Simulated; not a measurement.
The numbers below are computed, except where a source is named.
Polarisability of the polonium ion Po+, [Hg] 6p3, at imaginary frequency. Code: a radial shooting solver on a logarithmic mesh with Libxc functionals. Model: scalar-relativistic Kohn-Sham, LB94 model potential, spin-polarised, spherical densities, finite nucleus; open shells are filled with parallel spins first (spin-orbit coupling, left out, can overturn this in heavy ions); Fermi nuclear charge, rms radius 5.5628 fm. Response by self-consistent Sternheimer equations with the Hartree and adiabatic LDA kernel, the relativistic mass of each level held fixed and spin-orbit coupling left out.

w (hartree)  alpha1(iw) (bohr^3)
0.00266                    24.91
0.0143                     24.88
0.0360                     24.74
0.0697                     24.28
0.118                      23.21
0.186                      21.17
0.280                      18.02
0.413                      14.09
0.605                      10.08
0.892                      6.692
1.35                       4.171
2.12                       2.406
3.59                       1.193
6.94                      0.4456
17.5                      0.1051

Static values: alpha1 = 24.91 bohr^3 (3.691 angstrom^3; uncoupled 39.04).

Timing: the calculation behind this took 1.5 s of wall time on one thread (processor not recorded).
